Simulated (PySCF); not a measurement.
H$_{3}$O$_{4}$Si, charge -1, singlet, geometry from GFN2-xTB (a state made from the parent by changing its charge). Base run: MP2/3-21G (PySCF).

The PySCF input:
```python
from pyscf import gto, scf, mp

mol = gto.M(
    atom='''
O    -1.31458623    0.85705879    0.59934530
Si   -0.10770872    0.07022187    0.04910649
O    -0.46239347   -1.27023875   -0.90634213
O     0.95474061    0.92571550   -0.93823848
O     0.93878283   -0.58851749    1.19210076
H    -1.07793761   -1.02365804   -1.58764814
H     1.21195533    1.73324700   -0.50741603
H     0.44155444   -1.08483948    1.83264969
''',
    basis='3-21g',
    charge=-1,
    verbose=4,
)

mf = scf.RHF(mol)
mf.kernel()

pt = mp.MP2(mf, frozen=9)
pt.kernel()
print('E(MP2) = %.10f' % pt.e_tot)
mf.analyze()
```

Each row names what was changed in the base input (with any setting that the change needs).

```
change               basis functions      E (Eh)  MP2 correlation (Eh)  SCF-reference HOMO (eV)  SCF-reference HOMO-LUMO gap (eV)
-------------------  ---------------  ----------  --------------------  -----------------------  --------------------------------
base                              55  -587.61720              -0.51504                    -4.62                             15.80
basis = STO-3G                    32  -582.73298              -0.16166                     1.38                             18.83
basis = 6-31G                     55           …                     …                        …                                 …
basis = 6-31G*                    80  -591.09294              -0.80138                    -5.06                             15.13
basis = 6-31G**                   89  -591.13085              -0.81718                    -5.05                             15.13
basis = cc-pVDZ                   89  -591.16539              -0.84392                    -4.93                             14.43
basis = pcseg-1                   89           …                     …                        …                                 …
basis = 6-31+G*                  100  -591.14895              -0.82710                    -5.70                             11.17
basis = 6-311G**                 116  -591.32613              -0.90259                    -5.27                             13.70
basis = 6-311++G**               139  -591.36645              -0.92219                    -5.74                             10.37
basis = def2-SVPD                  …           …                     …                        …                                 …
basis = aug-pcseg-1              146  -591.16299              -0.89921                    -5.68                              9.44
basis = aug-cc-pVDZ              146  -591.30354              -0.92155                    -5.63                              9.66
```

Question: What belongs in the gaps?

Answer: 
- basis = 6-31G, E (Eh): -590.65019
- basis = 6-31G, MP2 correlation (Eh): -0.54889
- basis = 6-31G, SCF-reference HOMO (eV): -5.75
- basis = 6-31G, SCF-reference HOMO-LUMO gap (eV): 15.18
- basis = pcseg-1, E (Eh): -591.07809
- basis = pcseg-1, MP2 correlation (Eh): -0.84921
- basis = pcseg-1, SCF-reference HOMO (eV): -5.49
- basis = pcseg-1, SCF-reference HOMO-LUMO gap (eV): 14.10
- basis = def2-SVPD, basis functions: 140
- basis = def2-SVPD, E (Eh): -590.93945
- basis = def2-SVPD, MP2 correlation (Eh): -0.90147
- basis = def2-SVPD, SCF-reference HOMO (eV): -5.76
- basis = def2-SVPD, SCF-reference HOMO-LUMO gap (eV): 11.43

Totals compare only among sets that treat the same electrons; sets with core potentials leave the core out.
